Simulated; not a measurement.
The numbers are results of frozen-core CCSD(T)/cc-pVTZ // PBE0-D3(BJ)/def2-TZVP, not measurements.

Input:
```yaml
crystal:
  periodic: [false, false, false]
  atoms:
    - { symbol: C, position_ang: [1.098903, 0.098063, -0.116538] }
    - { symbol: S, position_ang: [-0.541101, -0.456174, 0.201996] }
    - { symbol: O, position_ang: [-0.563631, -1.089055, 1.474431] }
    - { symbol: O, position_ang: [-1.059991, -1.102027, -0.963775] }
    - { symbol: O, position_ang: [-1.315015, 0.931832, 0.353694] }
    - { symbol: H, position_ang: [1.42402, 0.716837, 0.717921] }
    - { symbol: H, position_ang: [1.115468, 0.653904, -1.05225] }
    - { symbol: H, position_ang: [1.720178, -0.794016, -0.191976] }
    - { symbol: H, position_ang: [-1.87883, 1.040636, -0.423503] }
basis:
  gaussian: { orbitals: cc-pVTZ }
correlation:
  method: ccsd_t
```

Output:

```
Functional definition: HF
1236 factors; integrals over basis functions are off by at most 9.2e-4 eV
mean field evaluation 1: about -18018.3956 eV, gradient 5.9e1 eV
mean field evaluation 2: about -18018.7506 eV, gradient 6.0e1 eV
mean field evaluation 4: about -18024.7393 eV, gradient 4.6e0 eV
mean field evaluation 8: about -18024.8118 eV, gradient 4.9e-1 eV
mean field evaluation 16: about -18018.3961 eV, gradient 5.9e1 eV
mean field -18024.81227805 eV, -662.3996335619 hartree, gradient 1.4e-6 eV, S^2 0.000000; 0 other end points of the search recorded, 0 dependent functions left out
9 core orbitals not correlated
reference -18024.81227805 eV, -662.3996335619 hartree; 16, 16 occupied and 185, 185 virtual orbitals, 1236 factors
second order -29.32958030 eV of doubles, -0.00000000 eV of singles
cycle   1  -28.75354588 eV  change    5.8e-1 eV  update   1.3e-1
cycle   2  -29.48830594 eV  change   -7.3e-1 eV  update   4.0e-2
cycle   3  -29.66363086 eV  change   -1.8e-1 eV  update   2.0e-2
cycle   4  -29.63870924 eV  change    2.5e-2 eV  update   4.9e-3
cycle   5  -29.63653339 eV  change    2.2e-3 eV  update   2.2e-3
cycle   6  -29.63787685 eV  change   -1.3e-3 eV  update   6.1e-4
cycle   7  -29.63741346 eV  change    4.6e-4 eV  update   2.2e-4
cycle   8  -29.63735834 eV  change    5.5e-5 eV  update   5.7e-5
cycle   9  -29.63738964 eV  change   -3.1e-5 eV  update   2.1e-5
perturbative correction -1.24427637 eV, -0.0457263133 hartree
Total energy: -18055.69394407 eV, -663.5345138555 hartree
```

Cost: about 4 core-minutes (a rough figure).
